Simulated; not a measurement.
All-electron atom: the thorium ion Th2+ in [Rn] 5f1 6d1 (the NIST ground configuration).

All-electron calculation, scalar-relativistic Kohn-Sham, LDA (Slater exchange, VWN5 correlation), spin-unpolarised, spherical densities, point nucleus; hard spherical wall at 1.5 bohr. Program: a radial shooting solver on a logarithmic mesh with Libxc functionals.

Energy parts (eV):
total: -717168.71
kinetic: 847068.76
electron-nucleus: -1833406.96
Hartree: 281468.47
exchange-correlation: -12298.98

Orbitals (lengths in bohr, moments of r in powers of bohr; <r^-3> diverges for s and p1/2):
| orbital | occ. | eigenvalue (eV) | <r^2> | <r^-3> |
|---|---|---|---|---|
| 1s | 2 | -109782.8 | 0.0002782 | - |
| 2s | 2 | -20207.08 | 0.004172 | - |
| 2p | 6 | -16876.94 | 0.003693 | 43260 |
| 3s | 2 | -4935.472 | 0.02677 | - |
| 3p | 6 | -4006.791 | 0.02851 | 10380 |
| 3d | 10 | -3173.350 | 0.02372 | 1175 |
| 4s | 2 | -1122.627 | 0.1254 | - |
| 4p | 6 | -821.0075 | 0.1466 | 2661 |
| 4d | 10 | -508.1710 | 0.1625 | 270.8 |
| 4f | 14 | -172.3392 | 0.1718 | 58.41 |
| 5s | 2 | -156.7255 | 0.5650 | - |
| 5p | 6 | -68.4625 | 0.6771 | 582.7 |
| 5d | 10 | 33.5987 | 0.7892 | 57.34 |
| 5f | 1 | 146.5780 | 0.8803 | 13.67 |
| 6s | 2 | 160.3582 | 0.9921 | - |
| 6p | 6 | 234.9645 | 0.9735 | 683.0 |
| 6d | 1 | 330.0445 | 0.9302 | 90.62 |
| 6f | 0 | 436.2999 | 0.8611 | 25.27 |
| 7s | 0 | 608.7055 | 0.9335 | - |
| 7p | 0 | 699.9600 | 0.9156 | 986.2 |

The highest occupied level is 6d at 330.04 eV. The pressure on the wall is 249000 GPa.

Cost: the run behind this took 0.2 s of wall time on one thread (processor not recorded).
